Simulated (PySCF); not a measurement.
Isomers of H6Si3. All species are isolated molecules in the gas phase. Strings in code marks are SMILES.

Quantity: electronic energy of isomers of H6Si3 relative to `[SiH2]1[SiH2][SiH2]1`, in eV.

Level 1: PBE-D3(BJ)/def2-TZVP // CAM-B3LYP-D3(BJ)/def2-TZVP (PySCF)
Level 2: B3LYP/6-31G* // CAM-B3LYP-D3(BJ)/def2-TZVP (PySCF)
Level 3: M06-2X/6-31G* // CAM-B3LYP-D3(BJ)/def2-TZVP (PySCF)
Level 4: PBE/6-31G* // CAM-B3LYP-D3(BJ)/def2-TZVP (PySCF)

```json
[
 {"species": "`[SiH2]=[SiH][SiH3]`", "level 1": "0.51", "level 2": "0.413", "level 3": "0.53", "level 4": "0.53"}
]
```
